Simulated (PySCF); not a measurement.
Order these species by their calculated properties.

All species are isolated and taken at one optimised geometry, non-relativistic unless stated. Electronic properties by PySCF.

Dipoles, sizes and rotational constants follow the conformer. The torsions of the flexible species, by atom-mapped SMILES:
- `[CH3:1][CH2:2][C:3]1=[CH:4][P@:5]1([PH2:6])=[N:7][CH3:8]`: C1–C2–C3–C4 5°, H–P6–P5–C4 4°, H–P6–P5–C4 -89°
- `[CH:1]#[C:2][CH2:3][C:4]([CH3:5])([CH3:6])[SiH3:7]`: C2–C3–C4–C5 62°
- `[CH2:1]=[C:2](/[CH:3]=[N:4]\[CH3:5])[C:6]([CH3:7])([CH3:8])[CH3:9]`: C1–C2–C3–N4 57°, C1–C2–C6–C7 107°
- `[CH:1]#[C:2][C:3](=[CH2:4])[O:5][SiH3:6]`: C2–C3–O5–Si6 0°
- `[OH:1][c:2]1[cH:3][cH:4][cH:5][cH:6][c:7]1[SiH2:8][SiH2:9][SH:10]`: C6–C7–Si8–Si9 128°, C7–Si8–Si9–S10 -32°, H–O1–C2–C3 0°, H–S10–Si9–Si8 34°

The conformers of `N[SiH2][SiH2]N1CC[C@@H](F)C1`, `C/C=C\[P@@H+]1CC=C(OC)C1`, `N[Si@@H]([SiH3])N1CC[C@H](F)C1`, `C=C(C)[PH+]1CCC(=O)CC1` and `F[C@@H]1CN([SiH3])C[C@@H]1N[SiH3]` aren't listed.

Task: Rank by HOMO energy, highest first (PBE0/pcSseg-1 at GFN2-xTB geometries).
A. `C/C=C\[P@@H+]1CC=C(OC)C1`
B. `N[SiH2][SiH2]N1CC[C@@H](F)C1`
C. `ClC1=CCCS1`
D. `CCC1=C[P@]1(P)=NC`
E. `O=c1c(F)cscc1Cl`
F. `C#CCC(C)(C)[SiH3]`

Result: D (-5.64 eV), C (-6.15 eV), B (-6.61 eV), E (-7.28 eV), F (-7.70 eV), A (-10.52 eV).

Task: By how much do the two ends of that ranking differ?

Result: By 4.88 eV, between `CCC1=C[P@]1(P)=NC` and `C/C=C\[P@@H+]1CC=C(OC)C1`.

Task: Rank by dipole moment, lowest first (PBE0/pcSseg-1 at GFN2-xTB geometries).
A. `CCC1=C[P@]1(P)=NC`
B. `C#CC(=C)O[SiH3]`
C. `Fc1occc(=S)c1Cl`
D. `C=C(/C=N\C)C(C)(C)C`

Result: B (1.07 D), D (1.99 D), A (2.81 D), C (4.17 D).

Task: Rank by HOMO–LUMO gap, lowest first (PBE0/pcSseg-1 at GFN2-xTB geometries).
A. `C#CC(=C)O[SiH3]`
B. `N[Si@@H]([SiH3])N1CC[C@H](F)C1`
C. `O=C1CC[PH+](C(=C)C)CC1`
D. `F[C@@H]1CN([SiH3])C[C@@H]1N[SiH3]`
E. `C/C=C\[P@@H+]1CC=C(OC)C1`

Result: E (5.18 eV), C (5.85 eV), A (6.04 eV), B (6.67 eV), D (6.91 eV).

Task: Rank by smallest rotational constant, lowest first (GFN2-xTB).
A. `C#CC(=C)O[SiH3]`
B. `Oc1ccccc1[SiH2][SiH2]S`
C. `C=C(/C=N\C)C(C)(C)C`
D. `C#CCC(C)(C)[SiH3]`
E. `Fc1occc(=S)c1Cl`

Result: B (0.520 GHz), E (0.680 GHz), C (1.007 GHz), D (1.356 GHz), A (1.522 GHz).

Run times: 13 timed runs behind this (PBE0/pcSseg-1 NMR shielding; inputs of 11 to 24 atoms) took 12 s to 1.8 min of wall time each (median 62 s), on one thread of Arm Neoverse N1 or Arm Neoverse V1 (where recorded). Some hosts were shared with other jobs.
